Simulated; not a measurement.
Input:

```yaml
crystal:
  periodic: [false, false, false]
  atoms:
    - { symbol: Li, position_ang: [-0.22605, -2.1713, 0.72126] }
    - { symbol: C, position_ang: [-0.61157, -0.37414, 0.32259] }
    - { symbol: O, position_ang: [-1.54119, 0.67906, 0.34511] }
    - { symbol: C, position_ang: [0.58552, -0.05056, -0.19045] }
    - { symbol: O, position_ang: [0.94217, 1.20309, -0.67733] }
    - { symbol: H, position_ang: [-2.36188, 0.35605, 0.72019] }
    - { symbol: H, position_ang: [-1.55698, -0.73998, 0.72317] }
    - { symbol: H, position_ang: [1.84481, 1.17775, -0.99941] }
basis:
  gaussian: { orbitals: "6-31G*" }
hamiltonian:
  xc: { name: BHLYP }
relax:
  f_tol: 0.02
  max_steps: 50
output:
  orbitals: {}
```

Launched with:

```bash
$ dft run input.yaml --threads 1 --pin off --max-ram 2048MiB --backend cpu --events-out ev --progress --plain --runs-dir out
```

Hardware: 1 thread of Intel(R) Xeon(R) Processor @ 2.70GHz, with other jobs on the host.

Problem. Roughly how long does this run take, and how much memory?

Solution. 110 s, with a peak of 0.16 GiB, for 29 ionic steps.
